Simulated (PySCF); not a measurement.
C6H11NO2.
Atom-mapped SMILES: `[O:1]=[N+:2]([O-:3])[CH:4]1[CH2:5][CH2:6][CH2:7][CH2:8][CH2:9]1`

Geometry (GFN2-xTB, Å), atoms numbered from 1 in this order:
```xyz
20
C6H11NO2 angstrom
O      2.2998    0.5265    1.6717
N      2.3852    0.1385    0.5312
O      3.4180   -0.0935   -0.0508
C      1.1239   -0.0695   -0.2112
C      0.2901   -1.1217    0.5202
C     -1.0508   -1.3087   -0.1831
C     -1.8059    0.0145   -0.2566
C     -0.9701    1.0629   -0.9839
C      0.3708    1.2590   -0.2831
H      1.4011   -0.4163   -1.2112
H      0.1282   -0.7864    1.5469
H      0.8328   -2.0690    0.5515
H     -1.6425   -2.0480    0.3587
H     -0.8819   -1.6897   -1.1928
H     -2.7547   -0.1291   -0.7753
H     -2.0255    0.3636    0.7543
H     -1.5050    2.0132   -1.0129
H     -0.7986    0.7435   -2.0143
H      0.2097    1.6242    0.7335
H      0.9702    1.9967   -0.8212
```

Probes without a nucleus sit at each ring's centroid and 1 Å off its mean plane on both sides; NICS is minus the shielding there, NICSzz its component along the normal. Level: GIAO PBE0/pcSseg-1 (PySCF, non-relativistic, gas phase) on the GFN2-xTB geometry, one conformer.

Ring bond lengths (Å), with Mayer bond orders in brackets: C4–C5 1.529 (0.98), C5–C6 1.526 (1.04), C6–C7 1.525 (1.04), C7–C8 1.525 (1.04), C8–C9 1.526 (1.04), C9–C4 1.529 (0.98).

Q: Give the NICS values of each ring in ppm.

A: 
```
             ring                                            type  NICS(0)  NICS(1), two faces  NICS(1)zz, two faces  rms pucker (Å)  centre to ring atoms, mean (Å)
C4–C5–C6–C7–C8–C9  6-membered carbocycle; formal bonds all single     -3.5         -2.2 / -3.4             2.7 / 0.9            0.24                            1.47
```

Q: What can be read from them?

A: 
- C4–C5–C6–C7–C8–C9: mean NICS(1)zz 1.8 ppm, near zero. C4, C5, C6, C7, C8, C9 have four or more neighbours; no verdict on aromaticity is drawn.

Q: Give the inner angles of the rings and the Hirshfeld charges of the ring atoms.

A: 
- C4–C5–C6–C7–C8–C9: C4 110.6° (+0.017 e), C5 110.1° (-0.073 e), C6 110.5° (-0.064 e), C7 110.4° (-0.067 e), C8 110.5° (-0.064 e), C9 110.1° (-0.073 e); sum 662.2° against 720° for a flat convex ring.

Q: What are the shieldings of the ring atoms and their hydrogens in the same run (means over atoms taken as equivalent)?

A: 
| atoms | environment | σ isotropic (ppm) |
| --- | --- | --- |
| C4 | sp3 carbon bound to nitrogen | 101.9 |
| C5 (×2) | ring CH2 carbon | 150.8 |
| C6 (×2) | ring CH2 carbon | 158.8 |
| C7 | ring CH2 carbon | 158.3 |
| H10 | methine hydrogen | 27.55 |
| H11 (×2) | methylene hydrogen | 29.73 |
| H12 (×2) | methylene hydrogen | 29.52 |
| H13 (×2) | methylene hydrogen | 29.82 |
| H14 (×2) | methylene hydrogen | 30.47 |
| H15 | methylene hydrogen | 30.00 |
| H16 | methylene hydrogen | 30.49 |

Cost: the PBE0/pcSseg-1 NMR shielding run behind this (20 atoms in its input) needed 33 s (wall time) on one thread (processor not recorded).
